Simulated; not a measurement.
Geometry optimisation, DFT PBE, scalar-relativistic, plane waves, PAW.

Input file:

```yaml
crystal:
  lattice:
    - [6.87, 0.0, 0.0]
    - [3.435, 5.949595, 0.0]
    - [0.0, 0.0, 15.58843]
  atoms:
    - { symbol: Be, position: [0.0, 0.0, 0.0641501] }
    - { symbol: Be, position: [0.3333333, 0.0, 0.0641501] }
    - { symbol: Be, position: [0.6666667, 0.0, 0.0641501] }
    - { symbol: Be, position: [0.0, 0.3333333, 0.0641501] }
    - { symbol: Be, position: [0.3333333, 0.3333333, 0.0641501] }
    - { symbol: Be, position: [0.6666667, 0.3333333, 0.0641501] }
    - { symbol: Be, position: [0.0, 0.6666667, 0.0641501] }
    - { symbol: Be, position: [0.3333333, 0.6666667, 0.0641501] }
    - { symbol: Be, position: [0.6666667, 0.6666667, 0.0641501] }
    - { symbol: Be, position: [-0.1111111, 0.2222222, 0.1792493] }
    - { symbol: Be, position: [0.2222222, 0.2222222, 0.1792493] }
    - { symbol: Be, position: [0.5555556, 0.2222222, 0.1792493] }
    - { symbol: Be, position: [-0.1111111, 0.5555556, 0.1792493] }
    - { symbol: Be, position: [0.2222222, 0.5555556, 0.1792493] }
    - { symbol: Be, position: [0.5555556, 0.5555556, 0.1792493] }
    - { symbol: Be, position: [-0.1111111, 0.8888889, 0.1792493] }
    - { symbol: Be, position: [0.2222222, 0.8888889, 0.1792493] }
    - { symbol: Be, position: [0.5555556, 0.8888889, 0.1792493] }
    - { symbol: Be, position: [0.0, 0.0, 0.2943484] }
    - { symbol: Be, position: [0.3333333, 0.0, 0.2943484] }
    - { symbol: Be, position: [0.6666667, 0.0, 0.2943484] }
    - { symbol: Be, position: [0.0, 0.3333333, 0.2943484] }
    - { symbol: Be, position: [0.3333333, 0.3333333, 0.2943484] }
    - { symbol: Be, position: [0.6666667, 0.3333333, 0.2943484] }
    - { symbol: Be, position: [0.0, 0.6666667, 0.2943484] }
    - { symbol: Be, position: [0.3333333, 0.6666667, 0.2943484] }
    - { symbol: Be, position: [0.6666667, 0.6666667, 0.2943484] }
    - { symbol: K, position: [0.5445587, 0.2199944, 0.4746103] }
basis:
  ecutwfc: 420.0
kpoints:
  mp_grid: { grid: [3, 3, 1] }
hamiltonian:
  xc: pbe
scf:
  occupations: { method: gaussian, width: 0.15 }
  lower_state_search: "off"
relax:
  f_tol: 0.03
  max_steps: 60
  adjacent_minimum: "off"
  constraints: [{ sites: [0, 1, 2, 3, 4, 5, 6, 7, 8] }]
```

Run as:

```bash
$ dft run input.yaml --threads 2 --pin off --max-ram 5120MiB --backend cpu --events-out ev --progress --plain --runs-dir out
```

**Question.** Where does it end, and by what steps?

**Answer.** The forces met the threshold. Limits of this set-up: coarse k mesh, thin slab, slab without dipole correction, a typed lattice constant that wasn't relaxed here. After 3 steps the energy has fallen by 0.163 eV; Be27 moved furthest, 0.19 Å.

```
step  energy less start (eV)  largest force component (eV/Å)  accepted
   0                  0.0000                           0.292       yes
   1                 -0.1064                           0.155       yes
   2                 -0.1621                           0.031       yes
   3                 -0.1627                           0.011       yes
```

```xyz
28
Lattice="6.8700 0.0000 0.0000 3.4350 5.9496 0.0000 0.0000 0.0000 15.5884" Properties=species:S:1:pos:R:3
Be 0.000 0.000 1.000
Be 2.290 0.000 1.000
Be 4.580 0.000 1.000
Be 1.145 1.983 1.000
Be 3.435 1.983 1.000
Be 5.725 1.983 1.000
Be 2.290 3.966 1.000
Be 4.580 3.966 1.000
Be 6.870 3.966 1.000
Be 0.001 1.321 2.876
Be 2.288 1.320 2.873
Be 4.581 1.322 2.860
Be 1.146 3.305 2.891
Be 3.435 3.309 2.873
Be 5.724 3.307 2.875
Be 2.293 5.287 2.874
Be 4.581 5.289 2.883
Be 6.867 5.288 2.874
Be -0.004 0.002 4.768
Be 2.294 0.002 4.764
Be 4.581 -0.006 4.693
Be 1.146 1.981 4.774
Be 3.429 1.987 4.689
Be 5.729 1.985 4.700
Be 2.292 3.967 4.774
Be 4.580 3.962 4.767
Be 6.868 3.968 4.774
K 4.496 1.309 7.525
```

Whether the end is a true minimum wasn't checked by a vibrational analysis.

Run time: 15 s on 2 threads of Intel(R) Xeon(R) 6975P-C (Granite Rapids), on a shared host, peak memory 0.88 GiB.
